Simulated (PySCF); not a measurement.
Ligands exchanged one at a time, In N(CH3)2-H. Isolated molecules, 0 K electronic values unless said otherwise. One relaxed conformer stands for each flexible species; it need not be the lowest. Strings in code marks are SMILES.

The S1 excitation (TDA) from two functionals at the same geometries (CAM-B3LYP-D3(BJ)/def2-SVP), both in PySCF: PBE-D3(BJ)/def2-TZVP and CAM-B3LYP-D3(BJ)/def2-TZVP. Excitations are Tamm–Dancoff values on a coarser integration grid. The basis has no diffuse functions, so Rydberg states are missing or too high.

| species | PBE-D3(BJ)/def2-TZVP (eV) | CAM-B3LYP-D3(BJ)/def2-TZVP (eV) |
|---|---|---|
| 0 of 3 N(CH3)2 replaced by H (`C[N](C)[In]([N](C)C)[N](C)C`) | 2.96 | 4.04 |
| 1 of 3 N(CH3)2 replaced by H | 3.42 | 4.39 |
| 2 of 3 N(CH3)2 replaced by H (`[InH2][N](C)C`) | 3.80 | 4.37 |

Over these rows, drawn at random from the members with no instability flagged (it was tested for open shells, ions and some series alone), PBE minus CAM-B3LYP-D3(BJ): mean -0.88 eV, from -1.09 eV to -0.57 eV.
